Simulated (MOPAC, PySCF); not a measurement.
C10Mn2O10, neutral singlet in the gas phase. The multiplicity was assumed; other spin states weren't computed. The geometry has D4d symmetry (within 0.05 Å) and had no frequency check at the DFT level, so a distortion to lower symmetry isn't ruled out.

Cartesian coordinates (Å):
```xyz
22

Mn     0.0059    -0.0042     1.4497
Mn    -0.0058     0.0042    -1.4498
C      0.0134    -0.0094     3.2408
O      0.0184    -0.0129     4.3919
C     -0.0128     0.0093    -3.2409
O     -0.0172     0.0127    -4.3921
C      1.8393    -0.0075     1.2969
O      2.9858    -0.0097     1.2276
C      0.0089     1.8302     1.3097
O      0.0106     2.9772     1.2483
C     -1.8286     0.0000     1.3119
O     -2.9757     0.0025     1.2519
C      0.0013    -1.8377     1.2990
O     -0.0017    -2.9843     1.2310
C      1.2943     1.2978    -1.3059
O      2.1071     2.1069    -1.2419
C     -1.2992     1.3033    -1.2955
O     -2.1082     2.1157    -1.2250
C     -1.3050    -1.2901    -1.3030
O     -2.1176    -2.0992    -1.2373
C      1.2886    -1.2959    -1.3133
O      2.0980    -2.1088    -1.2540
```
Charge 0, spin multiplicity 1.

All levels are single points at this geometry (r2SCAN-D4/def2-SVP); Pople sets use spherical d functions. Orbital energies aren't observables, and empty levels follow the basis.

```tsv
level	HOMO (eV)	LUMO (eV)	gap (eV)	dipole (D)	vertical IE, Delta-SCF (eV)
B3LYP-D3(BJ)/def2-SVP in PySCF	-6.69	-2.30	4.39	0.00	8.20
PBE-D3(BJ)/def2-SVP in PySCF	-6.24	-3.11	3.13	0.00	–
TPSSh-D3(BJ)/def2-SVP in PySCF	-6.52	-2.64	3.88	0.00	8.33
B3LYP/6-31G* (LANL2DZ on Mn) in PySCF	-6.58	-2.23	4.35	0.00	–
PBE/6-31G* (LANL2DZ on Mn) in PySCF	-6.13	-3.06	3.07	0.00	–
HF/6-31G* (LANL2DZ on Mn) in PySCF	-7.25	1.38	8.63	0.00	–
PM6 in MOPAC	-7.16	-0.97	6.19	0.00	–
PM7 in MOPAC	-8.27	-1.33	6.93	0.00	–
```
